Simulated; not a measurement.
CdMe(vinyl) (C₃H₆Cd). Total charge 0; singlet. Geometry PBE-D4/def2-SVP.

```xyz
10

Cd   -0.0247   -0.5569    0.0271
C    -0.7714   -2.2366   -1.0280
H    -0.3670   -2.2621   -2.0598
H    -1.8778   -2.2011   -1.0880
H    -0.4814   -3.1775   -0.5182
C     0.7111    1.1260    1.0646
C     0.5598    2.4011    0.6487
H     1.2603    0.9763    2.0153
H     0.0302    2.6708   -0.2830
H     0.9608    3.2600    1.2214
```

In the def2 sets Cd takes a core potential; there is no spin–orbit coupling.

**Question.** Estimate the orbital energies around the gap (eV) with PBE-D4/def2-TZVP, r2SCAN-D4/def2-TZVPD, B97M-V/def2-TZVP, ωB97X-V/def2-TZVP, ωB97M-V/def2-TZVP.

**Answer.** 
| orbital | PBE-D4/def2-TZVP | r2SCAN-D4/def2-TZVPD | B97M-V/def2-TZVP | ωB97X-V/def2-TZVP | ωB97M-V/def2-TZVP |
| --- | --- | --- | --- | --- | --- |
| HOMO−9 | -12.27 | -12.75 | -12.86 | -17.11 | -17.15 |
| HOMO−8 | -12.27 | -12.75 | -12.86 | -17.11 | -17.15 |
| HOMO−7 | -12.25 | -12.71 | -12.80 | -16.93 | -16.89 |
| HOMO−6 | -10.47 | -10.89 | -10.93 | -14.71 | -14.55 |
| HOMO−5 | -9.27 | -9.63 | -9.71 | -13.32 | -13.19 |
| HOMO−4 | -9.10 | -9.45 | -9.50 | -13.09 | -12.95 |
| HOMO−3 | -9.05 | -9.40 | -9.46 | -13.05 | -12.91 |
| HOMO−2 | -7.25 | -7.44 | -7.35 | -10.79 | -10.70 |
| HOMO−1 | -6.40 | -6.59 | -6.52 | -9.80 | -9.72 |
| HOMO | -5.90 | -6.10 | -6.12 | -9.25 | -9.14 |
| LUMO | -1.40 | -1.19 | -1.27 | 1.26 | 0.98 |
| LUMO+1 | -0.89 | -0.58 | -0.89 | 1.47 | 1.09 |
| LUMO+2 | -0.60 | -0.32 | -0.61 | 1.89 | 1.48 |
| LUMO+3 | 0.10 | 0.43 | 0.31 | 3.10 | 2.83 |
| LUMO+4 | 1.07 | 1.19 | 1.21 | 3.50 | 2.99 |
| LUMO+5 | 1.71 | 1.64 | 1.96 | 4.55 | 4.12 |

Wall-clock times with 10 atoms in the input: PBE-D4/def2-TZVP single point, 1.2 s; r2SCAN-D4/def2-TZVPD single point, 3.6 s; wB97X-V/def2-TZVP single point, 5 s; B97M-V/def2-TZVP single point, 5.5 s; wB97M-V/def2-TZVP single point, 5.5 s. They ran on 4 threads of Arm Neoverse V1. Launch command: `dft run in.yaml --threads 4 --pin off --events-out ev --progress --plain --max-ram 3916MiB`. The times give a sense of scale, and aren't a controlled comparison. The hosts were shared, and the program was a development build.
